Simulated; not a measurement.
Effect of the nuclear size on the mendelevium ion Md14+, [Hg] 5f6 6p1. Method: Dirac Kohn-Sham, relativistic LDA (MacDonald-Vosko exchange, VWN5 correlation), spin-unpolarised, spherical densities, finite nucleus; open shells are shared between the two j in proportion to 2j + 1; Fermi nuclear charge, rms radius 5.89 fm; computed with a radial shooting solver on a logarithmic mesh with Libxc functionals. The rms radius is varied about that value; shifts are against it.

rms radius (fm)  total energy shift (eV)  density at nucleus (e/bohr^3)  1s1/2 shift (meV)  2s1/2 shift (meV)  5p1/2 shift (meV)  6s1/2 shift (meV)  6p1/2 shift (meV)  6p3/2 shift (meV)  7s1/2 (empty) shift (meV)
4.9553                              -257                      1.472e+07             -95800             -17800              -28.1              -91.4              -5.83               7.48                      -36.1
5.6093                             -79.0                      1.348e+07             -29400              -5480              -8.68              -28.1              -1.80               2.30                      -11.1
5.8921                                 0                      1.302e+07              0.000              0.000              0.000              0.000              0.000              0.000                      0.000
6.281                                111                      1.244e+07              41200               7660               12.2               39.2               2.53              -3.21                       15.5
7.3416                               422                      1.114e+07             157000              29200               46.8                150               9.74              -12.3                       59.2

Slopes of the eigenvalues against <r^2> in GHz/fm^2, as finite differences over the two radii next to the reference (eigenvalue slopes, not the field-shift constants of lines): 1s1/2 2140000, 2s1/2 398000, 5p1/2 632, 6s1/2 2040, 6p1/2 131, 6p3/2 -167, 7s1/2 (empty) 806.

Cost: 5 timed runs behind this needed 0.14 to 0.15 s of wall time each (median 0.15 s), on one thread (processor not recorded).
